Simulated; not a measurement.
Reactions of BFH6Si2 (`FB[SiH2][SiH3]`).

Program: an electronic-structure code. Geometries: PBE0-D4/def2-TZVP. ΔE: electronic, gas phase. CBS: MP2 limit from def2 TZ/QZ plus the TZ coupled-cluster correction, frozen cores. This one scheme is used for every species. DFT in def2-TZVPP. B3LYP here is the variant with VWN-RPA as its local correlation; programs differ in this. Elements past krypton have def2 core potentials. For Ga, Sc, Se, Sn outer-core shells are correlated without core-valence functions, which leaves a few kJ/mol of doubt a bond. Scalar relativity is left out up to krypton. Each species was taken in one conformer, which may not be the lowest.

```tsv
reaction	B3LYP-D4 (kJ/mol)	MP2/CBS(def2) (kJ/mol)	CCSD/CBS(def2) (kJ/mol)	HF/CBS(def2) (kJ/mol)	CCSD(T)/CBS(def2) (kJ/mol)
`FB[SiH2][SiH3]` + `[NH2][GaH][OH]` → `[NH2][GaH][O][SiH3]` + `FB[SiH3]`	-98	-102	-101	-131	-96
`FB[SiH2][SiH3]` + `[OH][Sc]([F])[F]` → `[F][Sc]([F])[O][SiH3]` + `FB[SiH3]`	-99	-108	-107	-134	-103
`FB[SiH2][SiH3]` + `[OH][SnH3]` → `[SiH3][SiH2][O][SnH3]` + `BF`	-121	-130	-125	-149	-122
`FB[SiH2][SiH3]` + `CS[Si]O` → `CS[Si]O[SiH3]` + `FB[SiH3]`	-87	-89	-87	-112	-83
`FB[SiH2][SiH3]` + `CC(=O)O` → `CC(=O)OBF` + `[SiH3][SiH3]`	-138	-141	-140	-159	-138
`FB[SiH2][SiH3]` + `CC[SeH]` → `CC[Se]BF` + `[SiH3][SiH3]`	-100	-112	-101	-98	-103
`FB[SiH2][SiH3]` + `F[CH2][AlH2]` → `F[CH]([AlH2])[SiH2][SiH3]` + `BF`	-14	-21	-13	-8	-15
```

Largest T1 diagnostic: 0.017, for `[OH][Sc]([F])[F]`.

Wall times of runs on species here (4 to 13 atoms): PBE0-D4/def2-TZVPP single point (18 runs), 0.3 to 5.5 s each on 2 to 4 threads; CCSD(T)/def2-TZVPP single point (18 runs), 0.8 s to 5.3 min each on 2 to 4 threads, plus one NVIDIA H100 GPU for one of the runs. They ran on various AMD EPYC, Arm Neoverse and Intel Xeon processors (where recorded). Some hosts and some GPUs were shared with other jobs. The program was a development build.
